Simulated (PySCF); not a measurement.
## Electric field gradients of Mo(N2)(CO)5, C₅MoN₂O₅

Bonds: Mo1-N2 2.131 Å, Mo1-C4 2.001 Å, Mo1-C6 2.052 Å, Mo1-C8 2.052 Å, Mo1-C10 2.052 Å, Mo1-C12 2.052 Å, N2-N3 1.106 Å, C4-O5 1.146 Å, C6-O7 1.142 Å, C8-O9 1.142 Å, C10-O11 1.142 Å, C12-O13 1.142 Å.

Calculated values (PySCF integrals, density fitting): field gradients with picture change, PBE0/pcSseg-1 (x2c-TZVPall-2c with s functions decontracted on Mo), two-component X2C with spin–orbit coupling (screened-nuclear two-electron part), isolated molecule, finite nuclei, structure from PBE0-D3(BJ)/def2-SVP.

Quadrupole moments (barn): 95Mo -0.022, 17O -0.02558, 14N 0.02044. Density functionals give field gradients at transition metals only roughly, most of all for d10 centres.

(1) Give Vzz, the asymmetry η and eQq/h.

(2) What do the heavy atoms' gradients become without picture change?

Answers

(1) 
| nucleus | atoms | Vzz (au) | η | eQq/h (MHz) |
| --- | --- | --- | --- | --- |
| 95Mo | Mo1 | 0.934 | 0.00 | -4.83 |
| 17O | O5 | -0.203 | 0.00 | 1.22 |
| 17O | O7/O9/O11/O13 | -0.301 | 0.04 | 1.81 |
| 14N | N2 | -0.837 | 0.00 | -4.02 |
| 14N | N3 | -0.986 | 0.00 | -4.74 |

(2) 
```tsv
atoms	with picture change	without
Mo1	0.934	0.974
```

Vzz in au. Without picture change the untransformed operator acts on decoupled orbitals, whose amplitude near the nucleus is too large.

Time and hardware: the PySCF run behind this (13 atoms in its input) took 15 min of wall time on one thread of Arm Neoverse V1, with a peak memory of 2.2 GiB. The host was shared with other jobs.
